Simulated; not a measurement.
Po62+, configuration [Ar] 3d4.

Calculated with a radial shooting solver on a logarithmic mesh with Libxc functionals: scalar-relativistic Kohn-Sham, PBE, spin-unpolarised, spherical densities, point nucleus.

Energy parts (eV):
part                       energy
total                  -497412.83
kinetic                 579335.74
electron-nucleus      -1132215.09
Hartree                  61875.86
exchange-correlation     -6409.34

Orbitals (lengths in bohr, moments of r in powers of bohr; r(90%) holds 90 % of the orbital's charge):
| orbital | occ. | eigenvalue (eV) | r(90%) | <r^4> | <r> |
|---|---|---|---|---|---|
| 1s | 2 | -97793.69 | 0.0285 | 3.125e-07 | 0.01552 |
| 2s | 2 | -21233.48 | 0.101 | 0.00004342 | 0.06500 |
| 2p | 6 | -18769.66 | 0.0966 | 0.00003631 | 0.05926 |
| 3s | 2 | -8029.416 | 0.235 | 0.001300 | 0.1612 |
| 3p | 6 | -7316.078 | 0.240 | 0.001387 | 0.1615 |
| 3d | 4 | -6706.542 | 0.220 | 0.0009629 | 0.1441 |

The highest occupied level is 3d at -6706.5 eV. Summed over all electrons, <r^2> = 0.3728 bohr^2, which gives a Langevin (diamagnetic) susceptibility term of -0.295 x 10^-6 cm^3/mol.

Timing: the run behind this took 0.07 s of wall time on one thread (processor not recorded).
